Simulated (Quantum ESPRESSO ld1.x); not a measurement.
Results of a calculation; reference values are marked as such.
All-electron atom: Lr V in [Xe] 4f14 5d10 5f13 6s1.75 6p6 7p0.25 (fractional occupations, a model configuration). Code: ld1.x of Quantum ESPRESSO 7.5. Model: Dirac Kohn-Sham, PW86 exchange with PBE correlation, spin-unpolarised, spherical densities, point nucleus; open shells fill j = l - 1/2 first.

Radial electron density D(r) = 4 pi r^2 rho(r):

| r (bohr) | D(r) (e/bohr) |
|---|---|
| 0.0007812 | 34.10 |
| 0.0009094 | 40.55 |
| 0.001067 | 48.44 |
| 0.001242 | 57.04 |
| 0.001458 | 67.32 |
| 0.001697 | 78.22 |
| 0.001992 | 90.80 |
| 0.002319 | 103.6 |
| 0.002721 | 117.6 |
| 0.003168 | 131.0 |
| 0.003717 | 144.4 |
| 0.004328 | 155.7 |
| 0.005079 | 165.1 |
| 0.005912 | 170.8 |
| 0.006938 | 172.8 |
| 0.008077 | 170.8 |
| 0.009479 | 165.1 |
| 0.01103 | 157.9 |
| 0.01295 | 150.9 |
| 0.0152 | 147.8 |
| 0.01769 | 150.9 |
| 0.02076 | 161.6 |
| 0.02417 | 177.0 |
| 0.02836 | 193.7 |
| 0.03302 | 203.8 |
| 0.03875 | 202.9 |
| 0.04511 | 191.3 |
| 0.05293 | 175.3 |
| 0.06162 | 167.5 |
| 0.07231 | 174.8 |
| 0.08419 | 192.1 |
| 0.09879 | 204.4 |
| 0.115 | 195.8 |
| 0.135 | 167.1 |
| 0.1571 | 141.3 |
| 0.1844 | 136.2 |
| 0.2147 | 148.7 |
| 0.2519 | 154.3 |
| 0.2933 | 134.7 |
| 0.3441 | 97.10 |
| 0.4038 | 67.32 |
| 0.4701 | 57.39 |
| 0.5517 | 57.18 |
| 0.6423 | 54.21 |
| 0.7537 | 44.89 |
| 0.8775 | 34.36 |
| 1.03 | 25.12 |
| 1.199 | 18.25 |
| 1.407 | 12.16 |
| 1.638 | 7.365 |
| 1.922 | 3.711 |
| 2.237 | 1.651 |
| 2.626 | 0.6207 |
| 3.057 | 0.2433 |
| 3.587 | 0.09853 |
| 4.176 | 0.04061 |
| 4.9 | 0.01276 |
| 5.705 | 0.003026 |
| 6.694 | 0.0004281 |

D(r) has 5 maxima, at r = 0.00688, 0.0355, 0.100, 0.242, 0.547 bohr, and minima at 0.0153, 0.0621, 0.176, 0.497 bohr, inside which lie 2.16, 10.69, 30.36, 63.87 electrons.

The run behind this took 1.2 s of wall time on one thread (processor not recorded).
